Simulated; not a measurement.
The numbers below are computed, except where a source is named.
Pm, configuration [Xe] 4f5 6s2. Code: a radial shooting solver on a logarithmic mesh with Libxc functionals. Model: scalar-relativistic Kohn-Sham, r2SCAN, spin-unpolarised, spherical densities, finite nucleus; meta-GGA in the generalised Kohn-Sham scheme; Fermi nuclear charge, rms radius 4.962 fm.

X-ray form factor f0, the Fourier transform of the density (f0(0) = 61):

| sin(theta)/lambda (1/angstrom) | f0 (electrons) |
|---|---|
| 0.05 | 59.545 |
| 0.1 | 56.418 |
| 0.15 | 53.027 |
| 0.2 | 49.633 |
| 0.25 | 46.282 |
| 0.3 | 43.109 |
| 0.4 | 37.627 |
| 0.5 | 33.223 |
| 0.6 | 29.563 |
| 0.8 | 23.805 |
| 1 | 19.848 |
| 1.25 | 16.721 |
| 1.5 | 14.518 |
| 2 | 10.741 |

Run time: the calculation behind this took 0.21 s of wall time on one thread (processor not recorded).
